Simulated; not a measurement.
A set of 12 reactions (ligand exchange), with CCSD(T)/CBS values in kJ/mol:

```
                                                            reaction      ΔE
                      `NB(N)O[SiH3]` + CH₃OH → `COB(N)N` + `O[SiH3]`     6.2
                `[OH][Sc]([OH])[F]` + H–F → `[OH][Sc]([F])[F]` + H₂O   -48.1
`[CH3][Zr]([OH])([OH])[OH]` + HCl → `[OH][Zr]([OH])([OH])[Cl]` + CH₄  -214.7
                          `CO[SiH](C)N` + HCl → `CO[SiH](C)Cl` + NH₃   -51.7
                 `NC[CH2][GeH3]` + `NC#CO` → `NC#C[O][GeH3]` + `CCN`   -46.8
                         `B[Si](O)(O)F` + H–F → `O[Si](O)(F)F` + BH₃  -176.4
             `[OH][In]([Br])[Br]` + HCl → `[Cl][In]([Br])[Br]` + H₂O   -83.7
           `FC[SiH2][AlH][Cl]` + CH₃OH → `CO[SiH2]CF` + `[AlH2][Cl]`   -61.9
              `C#[C][Ga]([F])[Cl]` + H–F → `C#[C][Ga]([F])[F]` + HCl    36.8
                 `C#COC[SiH3]` + `CB1CN1` → `CB1CN1[SiH3]` + `C#COC`   -94.7
             `[NH2][Ga]([F])[SH]` + HCl → `[NH2][Ga]([F])[Cl]` + H₂S   -23.5
                `[F][AlH][F]` + `CC(C)N` → `CC(C)[NH][AlH][F]` + H–F    90.7
```

Computed with an electronic-structure code on PBE0-D4/def2-TZVP structures; ΔE is electronic, products minus reactants. CBS: MP2 limit from def2 TZ/QZ plus the TZ coupled-cluster correction, frozen cores. This one scheme is used for every species. Functionals use def2-TZVPP. B3LYP here is the variant with VWN-RPA as its local correlation; programs differ in this. def2 core potentials past Kr. For Br, Ga, Ge, In, Sc, Zr outer-core shells are correlated without core-valence functions, which leaves a few kJ/mol of doubt a bond. Scalar relativity is left out up to krypton. One conformer a species, not always the lowest. Close contacts that the SMILES don't draw, and that count in the energies: Al···F 2.02 Å in `FC[SiH2][AlH][Cl]`.

Give the mean, mean absolute and largest difference (level minus CCSD(T)/CBS, kJ/mol) for: B3LYP-D4, ωB97X-V, ωB97M-V, PBE, r2SCAN, PBE0, HF/def2-TZVPP, MP2/def2-TZVPP, SCS-MP2/def2-TZVPP, CCSD/def2-TZVPP, HF/def2-QZVPP, MP2/def2-QZVPP, SCS-MP2/def2-QZVPP, HF/CBS(def2). (Estimate.)

The program gave:
```json
{"level": "B3LYP-D4", "mean": "-2.9", "mean absolute": "3.5", "largest": "-8.7"}
{"level": "ωB97X-V", "mean": "-2.5", "mean absolute": "3.8", "largest": "-10.5"}
{"level": "ωB97M-V", "mean": "-2.2", "mean absolute": "3.2", "largest": "-8.2"}
{"level": "PBE", "mean": "2.8", "mean absolute": "6.9", "largest": "19.8"}
{"level": "r2SCAN", "mean": "-2.6", "mean absolute": "4.8", "largest": "-12.0"}
{"level": "PBE0", "mean": "0.4", "mean absolute": "4.1", "largest": "9.8"}
{"level": "HF/def2-TZVPP", "mean": "-13.1", "mean absolute": "16.4", "largest": "-36.5"}
{"level": "MP2/def2-TZVPP", "mean": "-3.2", "mean absolute": "3.3", "largest": "-9.1"}
{"level": "SCS-MP2/def2-TZVPP", "mean": "-4.6", "mean absolute": "5.6", "largest": "-14.6"}
{"level": "CCSD/def2-TZVPP", "mean": "-2.2", "mean absolute": "3.3", "largest": "-6.8"}
{"level": "HF/def2-QZVPP", "mean": "-13.6", "mean absolute": "17.5", "largest": "-37.4"}
{"level": "MP2/def2-QZVPP", "mean": "-2.7", "mean absolute": "2.9", "largest": "-8.6"}
{"level": "SCS-MP2/def2-QZVPP", "mean": "-4.2", "mean absolute": "5.0", "largest": "-14.1"}
{"level": "HF/CBS(def2)", "mean": "-13.7", "mean absolute": "17.6", "largest": "-37.5"}
```

The largest T1 diagnostic in the set is 0.017, for `[OH][Sc]([F])[F]` (customary mark 0.02).

CCSD(T)/CBS is a level of theory with its own doubt, and the functionals carry their triple-zeta basis error, so these figures describe this set and don't rank the functionals.

Wall-clock times of runs on species here (2 to 15 atoms): PBE0-D4/def2-TZVPP single point (39 runs), 0.15 to 22 s each on 2 to 4 threads, plus one NVIDIA H100 GPU for 2 of the runs; B97M-V/def2-TZVPP single point (31 runs), 0.45 to 16 s each on 2 to 4 threads; CCSD(T)/def2-QZVPP single point (12 runs), 0.75 to 87 s each on 2 to 4 threads, plus one NVIDIA H100 GPU for 3 of the runs; wB97M-V/def2-TZVPP single point (39 runs), 0.55 to 35 s each on 2 to 4 threads, plus one NVIDIA H100 GPU for 2 of the runs; PBE0-D4/def2-TZVP relaxation (39 runs), 0.6 s to 2.7 min each on 2 to 4 threads, plus one NVIDIA H100 GPU for 2 of the runs; CCSD(T)/def2-TZVPP single point (39 runs), 0.25 s to 6.6 min each on 2 to 4 threads, plus one NVIDIA H100 GPU for 3 of the runs. They ran on various AMD EPYC, Arm Neoverse and Intel Xeon processors (where recorded). Some hosts and some GPUs were shared, and the program was a development build.
